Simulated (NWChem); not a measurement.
Isomers of C3H2N2O, each optimised at PBE0/def2-SVP with NWChem, gas phase unless a solvent is named. Flexible species stand in one conformer each, which need not be the lowest. 

A: N#C/N=C/C=O
B: O=C1C=NC=N1
C: N1=CC=NC1=O
D: N#C/C=N/C=O

Rank them by SMD solvation free energy in water, PBE0/def2-SVP (kcal/mol), lowest first.

C (-11.6), B (-9.3), D (-5.9), A (-4.5)
